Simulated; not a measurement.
Question: Neutral copernicium, [Rn] 5f14 6d10 7s2. Calculated with a radial shooting solver on a logarithmic mesh with Libxc functionals: non-relativistic Kohn-Sham, exchange-only LDA, spin-polarised, spherical densities, point nucleus. Every spin shell is full or empty, so the densities are truly spherical. Functionals are evaluated on that one density, not self-consistently. Rank these exchange functionals by their error against the exact value of the orbitals, and give that value: LDA, B88, PBEsol, revPBE, RPBE, PW86, WC, SOGGA, B86b, MS2, TASK.

Answer: Exact: -595.045 hartree. From best to worst, with 100 (|E| - |E exact|)/|E exact| (equal figures are ties): B88 +0.03, B86b -0.05, RPBE -0.26, revPBE -0.29, PW86 -0.52, WC -0.56, MS2 -0.70, PBEsol -1.59, SOGGA -1.59, TASK -1.61, LDA -3.28.

Timing: the run behind this took 0.39 s on one thread (processor not recorded).
